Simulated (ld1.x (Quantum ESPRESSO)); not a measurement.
**iodine: PAW pseudisation with Wu–Cohen, scalar-relativistic reference atom.**

```
Element                 : I (Z = 53)
Generator               : ld1.x (Quantum ESPRESSO) 7.5
Type                    : PAW
Functional              : Wu–Cohen
Relativity              : scalar-relativistic
Frozen core             : [Kr]
Valence charge          : 17
Reference configuration : 4d10 5s1.75 5p5.25
Partial waves           : 5s (bound): rcut 1.50, rcutus 1.85 bohr; 5s channel at -0.6 Ry: rcut 1.50, rcutus 1.85 bohr; 5p (bound): rcut 1.20, rcutus 1.50 bohr; 5p channel at 0.1 Ry: rcut 1.20, rcutus 1.50 bohr; 4d (bound): rcut 1.15, rcutus 1.55 bohr; 4d channel at -1.2 Ry: rcut 1.15, rcutus 1.55 bohr
Local potential         : all-electron potential smoothed inside 1.25 bohr (lloc = -1)
Core correction         : Bessel-smoothed model core, default radius (core density twice the valence density)
Augmentation charge     : PSQ, inside the norm-conserving radii
```

All-electron outer shells of the reference configuration (Wu–Cohen, scalar-relativistic, ld1.x):

```tsv
shell	level (eV)	outermost node (bohr)	outermost maximum (bohr)
4s	-180.75	0.37	0.68
4p	-127.78	0.37	0.72
4d	-50.54	0.35	0.78
5s	-17.64	0.88	1.70
5p	-7.23	0.96	2.02
```

(1) Does the generator finish with these settings?

## Answers

(1) No. ld1.x (Quantum ESPRESSO) 7.5 stopped with "new_paw_hamiltonian: negative rho": the pseudo-density turned negative during the self-consistent test, most likely because a state had been found with a wrong node count and its wave set to zero before. Before that it printed "Warning: n=2, l=1 expected 0 nodes, found 1".

The calculation behind this lasted 0.53 s of wall time on one thread (processor not recorded).
